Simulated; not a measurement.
A set of 12 reactions (group exchange), with CCSD(T)/CBS values in kJ/mol:

| reaction | ΔE |
| --- | --- |
| `O/C=C(\F)[TeH]` + `C[SiH](N)[GaH2]` → `N[SiH]([GaH2])[TeH]` + `C/C(F)=C\O` | -95.1 |
| `C[O][Ga]([NH2])[OH]` + `CC(O)(O)Cl` → `C[O][Ga]([NH2])[Cl]` + `CC(O)(O)O` | -80.2 |
| `[CH3][Al]([CH3])[GaH2]` + `[GaH2][GeH3]` → `[GaH2][GaH][GeH3]` + `[CH3][AlH][CH3]` | -25.6 |
| `[NH2][GeH2][SnH3]` + `CC=O` → `C[C](=O)[SnH3]` + `[NH2][GeH3]` | 70.3 |
| `C[Se]CF` + `N#C[Si](F)(F)F` → `C[Se][Si](F)(F)F` + `N#CCF` | -39.4 |
| `O=[C]([SeH])[InH][OH]` + `CN(C)C` → `C[N](C)[InH][OH]` + `CC(=O)[SeH]` | -68.7 |
| `C[CH](C)[Al]([Cl])[Cl]` + `C#N` → `N#[C][Al]([Cl])[Cl]` + `CCC` | -72.0 |
| `[BH2][GeH]([CH3])[SiH3]` + `C=C=CO` → `C=C=C(O)[SiH3]` + `[BH2][GeH2][CH3]` | 20.7 |
| `[CH3][Ga]([OH])[GeH3]` + `CC(=S)CF` → `[OH][GaH][GeH3]` + `CC(=S)C(C)F` | 20.2 |
| `OCBCF` + `[AlH2][SH]` → `OC[BH][AlH][SH]` + `CF` | 21.7 |
| `FC(F)O[C@@H](F)[C@H](F)C(F)F` + GeH₄ → `F[CH](F)[GeH3]` + `FCC(F)OC(F)F` | 13.5 |
| `C[Se]CF` + `F[SiH3]` → `C[Se][SiH2]F` + `CF` | -94.1 |

Program: an electronic-structure code. Geometries: PBE0-D4/def2-TZVP. ΔE: electronic, gas phase. CCSD(T)/CBS adds triple-zeta CCSD(T) − MP2 to the extrapolated MP2 energy (def2 sets, frozen cores). This one scheme is used for every species. Double bonds are as drawn, so ΔE can hold a change between cis and trans. DFT in def2-TZVPP. B3LYP here is the variant with VWN-RPA as its local correlation; programs differ in this. Elements past krypton have def2 core potentials. For Ga, Ge, In, Se, Sn, Te outer-core shells are correlated without core-valence functions, which leaves a few kJ/mol of doubt a bond. Scalar relativity is left out up to krypton. One conformer a species, not always the lowest. Close contacts that the SMILES don't draw, and that count in the energies: Te···Ga 2.88 Å in `N[SiH]([GaH2])[TeH]`; B···O 1.70 Å in `OCBCF`; B···O 1.69 Å in `OC[BH][AlH][SH]`.

Task: Give the mean, mean absolute and largest difference (level minus CCSD(T)/CBS, kJ/mol) for: PBE-D4, r2SCAN-D4, PBE0-D4, ωB97X-V, PBE0, B3LYP, HF/def2-TZVPP, SCS-MP2/def2-TZVPP, CCSD/def2-TZVPP, CCSD(T)/def2-TZVPP, HF/def2-QZVPP, MP2/def2-QZVPP, SCS-MP2/def2-QZVPP, HF/CBS(def2). (An estimate is asked.)

Result: Computed: 
| level | mean | mean absolute | largest |
| --- | --- | --- | --- |
| PBE-D4 | 0.8 | 6.8 | 18.0 |
| r2SCAN-D4 | -0.3 | 3.7 | 11.1 |
| PBE0-D4 | -0.6 | 5.4 | -12.2 |
| ωB97X-V | 0.9 | 4.7 | 10.8 |
| PBE0 | -0.3 | 4.5 | 11.9 |
| B3LYP | 1.3 | 5.4 | 15.1 |
| HF/def2-TZVPP | -1.2 | 10.5 | -25.9 |
| SCS-MP2/def2-TZVPP | 1.2 | 3.9 | 10.2 |
| CCSD/def2-TZVPP | 1.4 | 3.6 | 9.0 |
| CCSD(T)/def2-TZVPP | 1.5 | 3.1 | 6.2 |
| HF/def2-QZVPP | -1.1 | 10.5 | -24.2 |
| MP2/def2-QZVPP | -0.2 | 1.8 | 4.5 |
| SCS-MP2/def2-QZVPP | 0.4 | 3.3 | 8.2 |
| HF/CBS(def2) | -1.1 | 10.5 | -24.0 |

The largest T1 diagnostic in the set is 0.017, for `O=[C]([SeH])[InH][OH]` (customary mark 0.02).

CCSD(T)/CBS is a level of theory with its own doubt, and the functionals carry their triple-zeta basis error, so these figures describe this set and don't rank the functionals.

Wall times of runs on species here (3 to 15 atoms): PBE-D4/def2-TZVPP single point (46 runs), 0.35 to 9 s each on 2 to 4 threads, plus one NVIDIA H100 GPU for 4 of the runs; r2SCAN-D4/def2-TZVPP single point (46 runs), 0.6 to 17 s each on 2 to 4 threads, plus one NVIDIA H100 GPU for 4 of the runs; wB97X-V/def2-TZVPP single point (46 runs), 0.85 to 28 s each on 2 to 4 threads, plus one NVIDIA H100 GPU for 4 of the runs; MP2/def2-QZVPP single point (40 runs), 3.2 to 56 s each on 2 to 4 threads, plus one NVIDIA H100 GPU for 5 of the runs; PBE0-D4/def2-TZVP relaxation (46 runs), 1.3 s to 3 min each on 2 to 4 threads, plus one NVIDIA H100 GPU for 5 of the runs; PBE0-D4/def2-TZVP vibrational analysis (39 runs), 3.6 s to 6.2 min each on 2 to 4 threads, plus one NVIDIA H100 GPU for 2 of the runs. They ran on various AMD EPYC, Arm Neoverse and Intel Xeon processors (where recorded). Some hosts and some GPUs were shared with other jobs. The program was a development build.
